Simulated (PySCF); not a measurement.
# `InChI=1S/C4H11FSi2/c1-2-3-4(5)7-6-3/h3-4H,2,6-7H2,1H3/t3-,4+/m1/s1`

Geometry:
```csv
atom,x (Å),y (Å),z (Å)
C1,-2.402,-0.438,-0.130
C2,-1.330,0.642,-0.023
C3,0.039,0.152,-0.479
Si4,1.491,1.430,-0.478
Si5,2.530,-0.451,0.419
C6,0.650,-0.951,0.411
F7,0.382,-2.221,-0.084
H8,-2.132,-1.308,0.463
H9,-3.361,-0.065,0.224
H10,-2.514,-0.756,-1.165
H11,-1.621,1.500,-0.635
H12,-1.261,0.987,1.013
H13,-0.071,-0.272,-1.483
H14,1.197,2.577,0.391
H15,1.778,1.974,-1.810
H16,3.105,-0.505,1.768
H17,3.309,-1.352,-0.432
H18,0.203,-0.938,1.411
```

Method used: TDDFT wB97X-D/def2-SVPD circular dichroism and optical rotation, one conformer, gas phase (PySCF). Geometry: GFN2-xTB.

The molecule is flexible and this is one conformer; a measurement averages over conformers.

Stereocentres: C3 R, C6 S.

(1) What is the specific rotation at 633, 589.3, 546, 436, 405, 365, 355 nm?

(2) And for the mirror image at 589.3 nm?

(3) What is the molar rotation [Φ] = [α]·M/100 of the geometry above at 589.3 nm?

Answers

(1) [α] in deg dm⁻¹ (g/mL)⁻¹:
```tsv
λ (nm)	origin-invariant length gauge	modified velocity gauge	length gauge (centre of mass)	isotropic polarisability (au)
633	-77.8	-101.1	-77.5	106.0
589.3	-91.8	-119.3	-91.5	106.5
546	-110.0	-142.8	-109.7	107.1
436	-194.5	-251.2	-193.8	109.6
405	-238.2	-307.0	-237.3	110.8
365	-323.3	-415.0	-322.0	112.8
355	-352.5	-451.9	-351.0	113.4
```

(2) +91.8 deg dm⁻¹ (g/mL)⁻¹ (origin-invariant length gauge): the same size and the opposite sign.

(3) With M = 134.30 g/mol, -123.3 deg cm² dmol⁻¹ (origin-invariant length gauge).

The first excitation lies at 6.11 eV (203 nm) with R = -2.9 × 10⁻⁴⁰ esu² cm² (velocity form).

The PySCF run behind this (18 atoms in its input) took 2.3 min of wall time on one thread of Arm Neoverse V1, with a peak memory of 1.1 GiB. The host was shared, so the time is rough.
